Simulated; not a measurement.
B3+, configuration [He] (the NIST ground configuration). All-electron calculation, scalar-relativistic Kohn-Sham, BP86, spin-unpolarised, spherical densities, point nucleus. Program: a radial shooting solver on a logarithmic mesh with Libxc functionals.

Normalised radial functions P(r) = r R(r), r in bohr:

r,1s
0.0109,0.2172
0.01374,0.2700
0.0172,0.3319
0.02169,0.4092
0.02735,0.5015
0.03449,0.6101
0.04349,0.7355
0.05485,0.8764
0.06917,1.0292
0.08724,1.1868
0.11,1.3380
0.1387,1.4664
0.1736,1.5499
0.2189,1.5733
0.2761,1.5143
0.3482,1.3646
0.4391,1.1330
0.5537,0.8495
0.6983,0.5607
0.8806,0.3155
1.111,0.1456

1s: eigenvalue -231.70 eV, 0 radial nodes, <r> = 0.326 bohr, 90 % of the charge inside 0.585 bohr.

Run time: the calculation behind this took 0.03 s on one thread (processor not recorded).
